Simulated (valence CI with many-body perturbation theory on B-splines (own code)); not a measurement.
# E1 line list for Fl⁸³⁺

Computed by configuration interaction combined with many-body perturbation theory (CI+MBPT): three valence electrons over a frozen Dirac-Fock core [Ar] 3d10, radial functions for each j: 11 s, 11 p, 10 d, 8 f, 5 g, 2 h, with the one-electron correlation potential Σ1 (screened to all orders), the two-electron term Σ2, the three-electron term Σ3, Breit, model QED; selected single and double excitations, second order for the rest, scaled by the run's own slope (own B-spline code, finite nucleus).

The last digits are not significant, and no measured levels were compared; by estimate large intervals hold to a few tenths of a per cent, small ones and those within an open d or f shell to about a per cent. The list stops below the first excitations out of the core. The start configuration was taken from a lighter ion of the sequence.

Lines 101 to 150 of 600 in falling wavelength, among levels below 3344.2 eV, chosen from the strongest by gf and those to the six lowest levels. Wavelengths and rates use the calculated energies. Electric multipoles are in the length gauge, E1 and E2 with the static RPA response of the core. Weak lines are less certain than strong ones. Lines between different terms over intervals too small for the method are left out, as are lines whose strength nearly cancels. Where a level lies close to another of its J and parity, the split of strength between their lines is uncertain. The highest levels of a list are the least certain.

Levels are named by their leading jj configuration (3d3/2^4 stands for four electrons in 3d with j = 3/2), which in mixed levels can hold well under half, so a name can repeat and another be missing. Letters in brackets count levels of one name in rising energy.

```csv
λ vac (nm),Upper,Lower,A (s⁻¹),S (a.u.)
4.769,(4p1/2 4d3/2^2) J=5/2,(4p1/2 4p3/2 4d3/2) J=5/2 [b],1.88e+10,6.03e-03
4.743,(4p1/2 4d3/2^2) J=5/2,(4p1/2 4p3/2 4d3/2) J=3/2 [b],1.66e+10,5.24e-03
4.693,(4s 4p1/2 4d3/2) J=3/2 [a],(4s 4p1/2 4p3/2) J=3/2 [b],5.89e+10,1.20e-02
4.571,(4p1/2 4p3/2 4d3/2) J=3/2 [a],(4p1/2 4p3/2^2) J=1/2,2.69e+10,5.08e-03
4.558,(4p1/2 4p3/2 4d3/2) J=1/2 [a],(4p1/2 4p3/2^2) J=1/2,2.65e+10,2.47e-03
4.530,(4s 4p3/2 4d3/2) J=1/2 [a],(4s 4p3/2^2) J=3/2,2.56e+10,2.35e-03
4.522,(4s 4d3/2^2) J=3/2,(4s 4p3/2 4d3/2) J=1/2 [b],1.53e+10,2.80e-03
4.516,(4s 4p3/2 4d3/2) J=5/2 [a],(4s 4p3/2^2) J=3/2,1.82e+10,4.97e-03
4.465,(4s 4d3/2^2) J=3/2,(4s 4p3/2 4d3/2) J=5/2 [b],4.16e+10,7.31e-03
4.460,(4s 4p3/2 4d3/2) J=3/2 [a],(4s 4p3/2^2) J=1/2,1.60e+10,2.80e-03
4.454,(4s 4p3/2 4f5/2) J=7/2 [b],(4s 4p3/2 4d5/2) J=5/2 [b],6.46e+09,2.26e-03
4.416,(4s 4p1/2 4d3/2) J=5/2,(4s 4p1/2 4p3/2) J=3/2 [b],1.79e+10,4.56e-03
4.415,(4s 4d3/2 4d5/2) J=3/2 [a],(4s 4p3/2 4d5/2) J=3/2 [b],1.14e+10,1.94e-03
4.407,(4s 4p3/2 4f5/2) J=5/2 [a],(4s 4p3/2 4d5/2) J=7/2 [b],1.08e+10,2.75e-03
4.399,(4p1/2 4p3/2 4d3/2) J=5/2 [a],(4p1/2 4p3/2^2) J=5/2,8.35e+10,2.10e-02
4.396,(4s 4d3/2 4d5/2) J=5/2 [a],(4s 4p3/2 4d5/2) J=3/2 [b],1.17e+10,2.93e-03
4.377,(4s 4p3/2 4f5/2) J=9/2,(4s 4p3/2 4d5/2) J=7/2 [b],5.69e+09,2.36e-03
4.372,(4s 4d3/2^2) J=3/2,(4s 4p3/2 4d3/2) J=3/2 [b],1.31e+10,2.16e-03
4.367,(4s 4p1/2 4d3/2) J=3/2 [a],(4s 4p1/2 4p3/2) J=5/2,2.02e+10,3.32e-03
4.347,(4p1/2 4d3/2^2) J=5/2,(4p1/2 4p3/2 4d3/2) J=7/2,4.00e+10,9.74e-03
4.330,(4p1/2 4p3/2 4d3/2) J=3/2 [a],(4p1/2 4p3/2^2) J=5/2,5.21e+10,8.35e-03
4.324,(4s 4p1/2 4f5/2) J=5/2 [a],(4s 4p1/2 4d5/2) J=5/2 [b],1.30e+10,3.12e-03
4.293,(4p1/2 4p3/2 4d3/2) J=3/2 [a],(4p1/2 4p3/2^2) J=3/2,5.25e+10,8.20e-03
4.282,(4p1/2 4p3/2 4d3/2) J=1/2 [a],(4p1/2 4p3/2^2) J=3/2,3.94e+10,3.05e-03
4.246,(4p1/2 4d3/2^2) J=1/2,(4p1/2 4p3/2 4d3/2) J=1/2 [b],7.78e+10,5.88e-03
4.245,(4s 4p3/2 4f5/2) J=5/2 [a],(4s 4p3/2 4d5/2) J=3/2 [a],1.18e+10,2.68e-03
4.238,(4s 4d3/2 4d5/2) J=3/2 [b],(4s 4p3/2 4d5/2) J=5/2 [b],1.18e+10,1.77e-03
4.233,(4p1/2 4d3/2^2) J=5/2,(4p1/2 4p3/2 4d3/2) J=3/2 [a],5.14e+10,1.15e-02
4.217,(4p1/2 4p3/2 4d3/2) J=7/2,(4p1/2 4p3/2^2) J=5/2,2.24e+10,6.65e-03
4.200,(4p1/2 4d3/2^2) J=1/2,(4p1/2 4p3/2 4d3/2) J=3/2 [b],4.62e+10,3.38e-03
4.200,(4p1/2^2 4d3/2) J=3/2,(4p1/2^2 4p3/2) J=3/2,1.03e+11,1.51e-02
4.184,(4s 4d3/2^2) J=5/2,(4s 4p3/2 4d3/2) J=3/2 [b],3.88e+10,8.43e-03
4.173,(4s 4d3/2 4d5/2) J=7/2,(4s 4p3/2 4d5/2) J=7/2 [b],2.39e+10,6.86e-03
4.169,(4p1/2 4d3/2^2) J=5/2,(4p1/2 4p3/2 4d3/2) J=5/2 [a],6.88e+10,1.48e-02
4.168,(4s 4d3/2 4d5/2) J=5/2 [a],(4s 4p3/2 4d5/2) J=7/2 [b],1.95e+10,4.18e-03
4.162,(4p1/2 4d3/2^2) J=3/2,(4p1/2 4p3/2 4d3/2) J=1/2 [b],2.96e+10,4.21e-03
4.145,(4s 4p3/2 4f5/2) J=7/2 [b],(4s 4p3/2 4d5/2) J=7/2 [b],1.55e+10,4.36e-03
4.142,(4s 4d3/2^2) J=1/2,(4s 4p3/2 4d3/2) J=1/2 [b],3.72e+10,2.61e-03
4.138,(4p1/2 4d3/2^2) J=3/2,(4p1/2 4p3/2 4d3/2) J=5/2 [b],7.18e+10,1.00e-02
4.135,(4s 4p3/2 4f5/2) J=7/2 [a],(4s 4p3/2 4d5/2) J=5/2 [a],1.33e+10,3.71e-03
4.125,(4s 4p1/2 4d3/2) J=5/2,(4s 4p1/2 4p3/2) J=5/2,7.30e+10,1.52e-02
4.125,(4s 4p3/2 4f5/2) J=5/2 [b],(4s 4p3/2 4d5/2) J=5/2 [b],1.85e+10,3.85e-03
4.124,(4s 4p1/2 4d3/2) J=3/2 [a],(4s 4p1/2 4p3/2) J=3/2 [a],2.08e+10,2.89e-03
4.118,(4p1/2 4d3/2^2) J=3/2,(4p1/2 4p3/2 4d3/2) J=3/2 [b],4.26e+10,5.87e-03
4.113,(4s 4p1/2 4d3/2) J=1/2,(4s 4p1/2 4p3/2) J=1/2,4.50e+10,3.09e-03
4.095,(4p1/2 4p3/2 4d3/2) J=3/2 [b],(4p1/2 4p3/2^2) J=1/2,2.42e+10,3.28e-03
4.083,(4s 4p3/2 4d3/2) J=3/2 [b],(4s 4p3/2^2) J=3/2,4.61e+10,6.20e-03
4.070,(4s 4p1/2 4d3/2) J=1/2,(4s 4p1/2 4p3/2) J=3/2 [b],7.91e+09,5.26e-04
4.044,(4s 4p1/2 4d3/2) J=3/2 [b],(4s 4p1/2 4p3/2) J=1/2,1.68e+10,2.20e-03
4.023,(4s 4p3/2 4d3/2) J=3/2 [a],(4s 4p3/2^2) J=5/2,5.92e+10,7.61e-03
```

A run of the calculation behind this took 86 s of wall time on one thread of Arm Neoverse V1. The host was shared with other jobs, which can slow a run.
